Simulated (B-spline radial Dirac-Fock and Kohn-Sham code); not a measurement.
Compton profile of Sg⁶⁺

System: Sg⁶⁺ in the configuration 1s2 2s2 2p6 3s2 3p6 3d10 4s2 4p6 4d10 4f14 5s2 5p6 5d10 5f14 6s2 6p6 (predicted ground configuration).

Input of the calculation (task.json; shells as n, l, electrons):

```json
{"items": [{
  "Z": 106,
  "q": 6,
  "cfg": [[1, 0, 2], [2, 0, 2], [2, 1, 6], [3, 0, 2], [3, 1, 6], [3, 2, 10], [4, 0, 2], [4, 1, 6], [4, 2, 10], [4, 3, 14], [5, 0, 2], [5, 1, 6], [5, 2, 10], [5, 3, 14], [6, 0, 2], [6, 1, 6]],
  "A": 269,
  "rrms": 5.9666,
  "do": ["scatter"],
  "s": [0.0, 0.07, 0.08, 0.1, 0.12, 0.15, 0.18, 0.22, 0.26, 0.31, 0.38, 0.46, 0.55, 0.67, 0.81, 0.98, 1.18, 1.42, 1.72, 2.08, 2.51, 3.03, 3.66],
  "pz": [0, 0.1, 0.2, 0.3, 0.4, 0.5, 0.6, 0.8, 1.0, 1.2, 1.4, 1.6, 1.8, 2.0, 2.5, 3.0, 4.0, 5.0, 7.0, 10.0, 15.0, 20.0, 30.0, 40.0, 60.0, 100.0],
  "hv_scatter": [2000, 5000, 8047.8, 30000, 50000, 100000, 500000, 1000000]
}]}
```

Launch: `python xray_run.py task.json out`

Method: the impulse approximation on configuration-average Dirac-Fock orbitals. Computed with a radial finite-basis atomic code. pz is in atomic units of momentum; subshell profiles are per electron, for a selection of subshells; open shells are spread over both j values by their weights.

```csv
pz,J total,J 2p1/2,J 4p3/2,J 5d5/2,J 6p3/2
1,7.593,0.00995,0.0644,0.111,0.239
1.2,7.226,0.00995,0.0644,0.110,0.195
1.4,6.852,0.00995,0.0643,0.110,0.149
1.6,6.500,0.00995,0.0641,0.109,0.108
1.8,6.186,0.00995,0.0639,0.108,0.0741
2,5.911,0.00995,0.0636,0.106,0.0497
2.5,5.345,0.00995,0.0626,0.0978,0.0222
3,4.824,0.00995,0.0608,0.0854,0.0184
4,3.742,0.00995,0.0550,0.0542,0.0151
5,2.840,0.00995,0.0465,0.0277,0.00717
7,1.902,0.00994,0.0268,0.00686,0.00204
10,1.281,0.00989,0.00857,0.00524,0.00136
15,0.6754,0.00968,0.00510,0.00141,0.000238
20,0.3933,0.00924,0.00334,0.000450,0.000195
30,0.1632,0.00767,0.000497,0.000330,2.86e-05
40,0.08101,0.00571,0.000359,0.000124,1.65e-05
60,0.02748,0.00265,0.000181,1.28e-05,8.79e-06
100,0.007048,0.000545,1.90e-05,< 1e-6,< 1e-6
```

Task: What is the peak value J(0), and which subshell contributes most to it?

Result: J(0) = 8.469. The 6p3/2 subshell gives the largest part, 15 %.

Mean momentum ⟨p⟩ by subshell (a.u.): 1s1/2 152, 2s1/2 53.6, 2p1/2 68.5, 2p3/2 49.0, 3s1/2 25.6, 3p1/2 30.3, 3p3/2 24.5, 3d3/2 29.4, 3d5/2 27.9, 4s1/2 13.8, 4p1/2 15.5, 4p3/2 13.2, 4d3/2 14.9, 4d5/2 14.3, 4f5/2 16.0, 4f7/2 15.7, 5s1/2 7.27, 5p1/2 7.87, 5p3/2 6.73, 5d3/2 7.01, 5d5/2 6.71, 5f5/2 6.11, 5f7/2 5.95, 6s1/2 3.26, 6p1/2 3.39, 6p3/2 2.77.
